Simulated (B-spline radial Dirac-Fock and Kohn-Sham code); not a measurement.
## Cm⁶⁺: non-radiative channels of the 4d3/2 vacancy

System: Cm⁶⁺ in the configuration [Rn] 5f4, inside a Watson sphere of charge -6 and radius 1.8 Å (a model of the Madelung potential; inside it an electron's potential energy is raised by 48.0 eV).

Input of the calculation (task.json; shells as n, l, electrons):

```json
{"items": [{
  "Z": 96,
  "q": 6,
  "cfg": [[1, 0, 2], [2, 0, 2], [2, 1, 6], [3, 0, 2], [3, 1, 6], [3, 2, 10], [4, 0, 2], [4, 1, 6], [4, 2, 10], [4, 3, 14], [5, 0, 2], [5, 1, 6], [5, 2, 10], [5, 3, 4], [6, 0, 2], [6, 1, 6]],
  "A": 247,
  "rrms": 5.8153,
  "watson": [-6, 1.8],
  "do": ["binding", "quiet", "decay"],
  "holes": ["K", "L1", "L2", "L3", "M1", "M2", "M3", "M4", "M5", "N1", "N2", "N3", "N4", "N5", "N6", "N7"]
}]}
```

Launch: `python xray_run.py task.json out`

These are calculated numbers from a radial finite-basis atomic code; the model is independent-particle rates on relativistic LDA orbitals of the hole state (multipoles up to L = 3, Coulomb Auger matrix elements, transition energies from Dirac-Fock). Kinetic energies are configuration averages from the vacuum level; the two-hole energies are estimated from single-hole states.

| transition | kinetic energy (eV) | width (meV) | share (%) |
| --- | --- | --- | --- |
| N4-N6O2 | 46.72 | 767 | 13.0 |
| N4-N7O2 | 60.46 | 118 | 2.0 |
| N4-N6O3 | 122.1 | 880 | 14.9 |
| N4-N7O3 | 136.2 | 57.1 | 1.0 |
| N4-N6O4 | 238.6 | 872 | 14.8 |
| N4-N6O5 | 250.2 | 916 | 15.5 |
| N4-N7O4 | 252.4 | 922 | 15.6 |
| N4-N7O5 | 264.3 | 38.9 | 0.7 |
| N4-N6P1 | 327.4 | 184 | 3.1 |
| N4-O1O4 | 341.1 | 81.6 | 1.4 |
| N4-N6P2 | 355.5 | 149 | 2.5 |
| N4-N6P3 | 372.4 | 164 | 2.8 |
| N4-N6O6 | 373.8 | 27.6 | 0.5 |
| N4-N6O7 | 375.4 | 25.3 | 0.4 |
| N4-O2O4 | 418.9 | 59.1 | 1.0 |
| N4-O3O4 | 490.6 | 122 | 2.1 |
| N4-O4O4 | 605.9 | 81.0 | 1.4 |
| N4-O4O5 | 617.0 | 159 | 2.7 |
| N4-O4P3 | 736.5 | 24.3 | 0.4 |
| N4-O4O6 | 739.8 | 27.8 | 0.5 |
| N4-O4O7 | 740.8 | 39.0 | 0.7 |

Coster-Kronig rates are the weakest part of this model and often come out 1.5 to 2.5 times too large. The listed channels hold 97 % of the non-radiative rate. Summed by principal shells, of 5.91 eV in all: NNO 78.4 %, NOO 11.5 %, NNP 8.9 %, NOP 1.2 %.
